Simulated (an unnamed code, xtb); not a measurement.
One start, two levels: B3H3O3 (intended: SMILES B1OBOBO1), unrefined distance-geometry conformer 1.

```xyz
9

B      0.3959    -1.2177     0.4244
O     -0.0984    -1.0115    -0.9371
B     -0.9736     0.1376    -1.0219
O     -0.4850     1.3915    -0.4105
B      0.3246     1.0968     0.7750
O      0.0687    -0.1958     1.4324
H      1.2865    -1.9608     0.6133
H     -1.9421     0.2152    -1.6601
H      1.4233     1.5446     0.7844
```
Charge 0, spin multiplicity 1.

With GFN2-xTB as run in xtb the first stationary point (minimum) lies 53.4 kcal/mol below the start; the intended bonds are there; point group D3h.

What does B3LYP (VWN5)-D3(BJ)/def2-TZVP, restricted as run in the unnamed code give from the same start?

The same connectivity: the first stationary point (minimum) lies 48.3 kcal/mol below the start; the intended bonds are there; point group D3h.
Bonds (Å): B1–O2 1.376, B1–O6 1.376, B1–H7 1.186, O2–B3 1.376, B3–O4 1.376, B3–H8 1.186, O4–B5 1.376, B5–O6 1.376, B5–H9 1.186; angles (°): O2–B1–O6 119.4, O2–B1–H7 120.3, O6–B1–H7 120.3, B1–O2–B3 120.6, O2–B3–O4 119.4, O2–B3–H8 120.3, O4–B3–H8 120.3, B3–O4–B5 120.6, O4–B5–O6 119.4, O4–B5–H9 120.3, O6–B5–H9 120.3, B1–O6–B5 120.6.  Bonds are judged by distance (1.2 times the sum of covalent radii, 1.32 for bridging hydrogen, 1.5 where pieces are held stiffly; atoms across a flat four-ring of two O, N, S or halogen bridges, and doubly bridged s-block atoms, are not joined).
